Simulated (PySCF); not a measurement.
**A survey of $^{29}$Si NMR shifts**

Rapidly exchanging positions averaged, no relativistic terms, a single conformation, in vacuum. Shielding tensors at PBE0/pcSseg-1 (GIAO); geometry: GFN2-xTB; PySCF 2.14.0 with density-fitted response routines.

Shieldings were converted by a linear fit to measured shifts: $^{29}$Si (scatter 8.9 ppm rms, 25.8 ppm with the 6 outliers that the fit left out vs TMS, solution or neat liquid). A few per cent of atoms miss by over 2 rms, more outside the fitted compound classes.

Question: Give the $^{29}$Si shifts of `C#Cc1cc([SiH2]O)co1`, `C=N[SiH2][C@@H](C)CC(F)(F)F`, `C=C(C)[C@]1(N([SiH3])[SiH3])C[SiH2]1`, `O[SiH]1O[SiH2][SiH2]O1`.

Answer: 
```json
{"compound": "C#Cc1cc([SiH2]O)co1", "environment": "silicon bonded to C, O, 2 H", "δ (ppm)": "-31.8"}
{"compound": "C=N[SiH2][C@@H](C)CC(F)(F)F", "environment": "silicon bonded to C, N, 2 H", "δ (ppm)": "-30.9"}
{"compound": "[CH2:1]=[C:2]([CH3:3])[C@:4]1([N:5]([SiH3:6])[SiH3:7])[CH2:8][SiH2:9]1", "environment": "Si6/7: silicon bonded to N, 3 H (×2)", "δ (ppm)": "-49.2"}
{"compound": "[CH2:1]=[C:2]([CH3:3])[C@:4]1([N:5]([SiH3:6])[SiH3:7])[CH2:8][SiH2:9]1", "environment": "Si9: silicon bonded to 2 C, 2 H, in a 3-membered ring", "δ (ppm)": "-106.5"}
{"compound": "[OH:1][SiH:2]1[O:3][SiH2:4][SiH2:5][O:6]1", "environment": "Si4/5: silicon bonded to O, Si, 2 H, in a 5-membered ring (×2)", "δ (ppm)": "-31.6"}
{"compound": "[OH:1][SiH:2]1[O:3][SiH2:4][SiH2:5][O:6]1", "environment": "Si2: silicon bonded to 3 O, H, in a 5-membered ring", "δ (ppm)": "-49.2"}
```

Question: Match the shifts 9.0, -19.1, -32.5, -87.9 ppm to `CN(C)[SiH2]CC(F)=C(F)F`, `CC1=CO[Si@@H](Cl)C1`, `C=C=C(C#C[SiH3])C(=O)O`, `F[SiH2]N[C@@H]1CC[C@@H]1C(F)F`.

Answer: 9.0: CC1=CO[Si@@H](Cl)C1 (silicon bonded to C, Cl, O, H, in a 5-membered ring); -19.1: F[SiH2]N[C@@H]1CC[C@@H]1C(F)F (silicon bonded to F, N, 2 H); -32.5: CN(C)[SiH2]CC(F)=C(F)F (silicon bonded to C, N, 2 H); -87.9: C=C=C(C#C[SiH3])C(=O)O (silicon bonded to C, 3 H).

Timing: 8 timed runs behind this (PBE0/pcSseg-1 NMR shielding; inputs of 12 to 24 atoms) took 21 s to 2.1 min of wall time each (median 56 s), on one thread of various Arm Neoverse processors. The hosts were shared with other jobs, which can slow a run.
